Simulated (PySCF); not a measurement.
## Electron correlation in Nb³⁺ (niobium, charge +3)

[Kr] 4d2, high-spin 3F determinant. Calculation: PySCF 2.14, in aug-cc-pwCVTZ-DK (11s10p8d4f3g, 136 functions); the spin-free X2C one-electron Hamiltonian (Gaussian nucleus). Frozen: [Ar] 3d10; 10 electrons correlated.

```tsv
level	correlation energy (mhartree)
CCSD	-289.82
(T)	-6.44
CCSD(T)	-296.26
```

Diagnostics: T1 = 0.0040, D1 = 0.0098, largest double amplitude 0.025.

Cost of the coupled-cluster step: 230 s of wall time on 1 thread of Neoverse-V1 (shared host), for 10 correlated electrons.

Iterations:

```
CC2 = 0
CCSD nocc = (np.int64(6), np.int64(4)), nmo = (122, 122)
frozen orbitals [[0, 1, 2, 3, 4, 5, 6, 7, 8, 9, 10, 11, 12, 13], [0, 1, 2, 3, 4, 5, 6, 7, 8, 9, 10, 11, 12, 13]]
max_cycle = 100
direct = 0
conv_tol = 1e-08
conv_tol_normt = 1e-06
diis_space = 8
diis_start_cycle = 0
Init t2, MP2 energy = -0.268850651944484
Init E_corr(UCCSD) = -0.268850651948498
cycle = 1  E_corr(UCCSD) = -0.285766307448101  dE = -0.0169156555  norm(t1,t2) = 0.0260273
cycle = 2  E_corr(UCCSD) = -0.28901387006286  dE = -0.00324756261  norm(t1,t2) = 0.00590688
cycle = 3  E_corr(UCCSD) = -0.289839887978545  dE = -0.000826017916  norm(t1,t2) = 0.00165543
cycle = 4  E_corr(UCCSD) = -0.289825028552567  dE = 1.4859426e-05  norm(t1,t2) = 0.00013021
cycle = 5  E_corr(UCCSD) = -0.289820172728172  dE = 4.85582439e-06  norm(t1,t2) = 2.17482e-05
cycle = 6  E_corr(UCCSD) = -0.28982070449933  dE = -5.31771158e-07  norm(t1,t2) = 4.43406e-06
cycle = 7  E_corr(UCCSD) = -0.289820746599006  dE = -4.20996765e-08  norm(t1,t2) = 5.62507e-07
cycle = 8  E_corr(UCCSD) = -0.289820737029219  dE = 9.56978702e-09  norm(t1,t2) = 1.14208e-07
UCCSD converged
E(UCCSD) = -3815.83352217126  E_corr = -0.2898207370292195
UCCSD(T) correction = -0.00644225696680378
```
